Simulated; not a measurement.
Results of a calculation; reference values are marked as such.
No3+, 99 electrons, occupied as [Rn] 5f12 7d1 (not the ground configuration).

Code: a radial shooting solver on a logarithmic mesh with Libxc functionals. Model: scalar-relativistic Kohn-Sham, r2SCAN, spin-unpolarised, spherical densities, finite nucleus; meta-GGA in the generalised Kohn-Sham scheme; Fermi nuclear charge, rms radius 5.9 fm (estimated from 0.836 A^(1/3) + 0.57 fm).

Energy parts (eV):
part                       energy
total                  -994391.34
kinetic                1228983.75
electron-nucleus      -2568436.86
Hartree                 360570.86
exchange-correlation    -15509.09

Orbitals (lengths in bohr, moments of r in powers of bohr):
| orbital | occ. | eigenvalue (eV) | <1/r> |
|---|---|---|---|
| 1s | 2 | -150139.4 | 149.8 |
| 2s | 2 | -29327.50 | 35.42 |
| 2p | 6 | -23351.36 | 27.63 |
| 3s | 2 | -7687.679 | 12.90 |
| 3p | 6 | -6062.275 | 10.76 |
| 3d | 10 | -4869.487 | 9.830 |
| 4s | 2 | -2109.937 | 5.650 |
| 4p | 6 | -1580.127 | 4.822 |
| 4d | 10 | -1123.203 | 4.341 |
| 4f | 14 | -667.8743 | 3.995 |
| 5s | 2 | -522.1975 | 2.613 |
| 5p | 6 | -352.1972 | 2.213 |
| 5d | 10 | -193.5308 | 1.869 |
| 5f | 12 | -47.8501 | 1.353 |
| 6s | 2 | -105.6088 | 1.128 |
| 6p | 6 | -64.1989 | 0.8845 |
| 7d | 1 | -12.9774 | 0.2597 |

The highest occupied level is 7d at -12.977 eV. The electron density at the nucleus is 1.636e+07 e/bohr^3 (large components only).

The calculation behind this needed 0.17 s (wall time) on one thread (processor not recorded).
